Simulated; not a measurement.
All-electron atom: the oganesson ion Og13+ in [Hg] 5f14 6p5 6d6 (not the ground configuration). All-electron calculation, scalar-relativistic Kohn-Sham, BLYP, spin-polarised, spherical densities, finite nucleus; open shells are filled with parallel spins first (spin-orbit coupling, left out, can overturn this in heavy ions); Fermi nuclear charge, rms radius 6.14 fm (estimated from 0.836 A^(1/3) + 0.57 fm). Program: a radial shooting solver on a logarithmic mesh with Libxc functionals.

Normalised radial functions P(r) = r R(r), r in bohr:

```
   r/bohr * 5f up (the largest magnitude, 1.46, reaches the edge; | marks zero)
0.0005693                             *
0.0007593                             *
 0.001013                             *
  0.00134                             *
 0.001787                             *
 0.002384                             *
 0.003179                             *
  0.00424                             *
 0.005656                             *
 0.007483                             *
 0.009981                             *
  0.01331                             *
  0.01775                             *
  0.02368                             *
  0.03158                             |*
  0.04179                             | *
  0.05574                             |   *
  0.07434                             |      *
  0.09915                             |          *
   0.1322                             |              *
   0.1764                             |              *
   0.2352                             |       *
   0.3113                      *      |
   0.4151       *                     |
   0.5537  *                          |
   0.7385        *                    |
    0.985                  *          |
    1.314                         *   |
    1.738                            *|
    2.318                             *
    3.092                             *
```

5f up: eigenvalue -359.15 eV, 1 radial node at r = 0.275 bohr, <r> = 0.605 bohr, 90 % of the charge inside 0.896 bohr.

Timing: the calculation behind this took 0.27 s of wall time on one thread (processor not recorded).
